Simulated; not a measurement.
Species: Md76+. Configuration: [Ar] 3d7.

All-electron calculation, scalar-relativistic Kohn-Sham, PBE, spin-unpolarised, spherical densities, point nucleus. Program: a radial shooting solver on a logarithmic mesh with Libxc functionals.

Energy parts (hartree):
| part | energy |
|---|---|
| total | -29377.8837 |
| kinetic | 37602.9129 |
| electron-nucleus | -70128.3722 |
| Hartree | 3480.7049 |
| exchange-correlation | -333.1293 |

Orbitals (lengths in bohr, moments of r in powers of bohr; <r^-3> diverges for s and p1/2):
1s: occ. 2; eigenvalue (hartree) -5608.634; <1/r> 148.2
2s: occ. 2; eigenvalue (hartree) -1258.751; <1/r> 35.05
2p: occ. 6; eigenvalue (hartree) -1047.038; <r^-3> 72240; <1/r> 27.38
3s: occ. 2; eigenvalue (hartree) -468.1642; <1/r> 13.16
3p: occ. 6; eigenvalue (hartree) -409.1900; <r^-3> 19710; <1/r> 11.06
3d: occ. 7; eigenvalue (hartree) -369.7763; <r^-3> 2017; <1/r> 10.14
4s: occ. 0; eigenvalue (hartree) -238.2698; <1/r> 6.574
4p: occ. 0; eigenvalue (hartree) -215.5478; <r^-3> 7548; <1/r> 5.777

The highest occupied level is 3d at -10062.1 eV. The density falls to 0.001 e/bohr^3 at r = 0.45 bohr. Summed over all electrons, <r^2> = 0.2853 bohr^2, which gives a Langevin (diamagnetic) susceptibility term of -0.226 x 10^-6 cm^3/mol.

Run time: the calculation behind this took 0.09 s on one thread (processor not recorded).
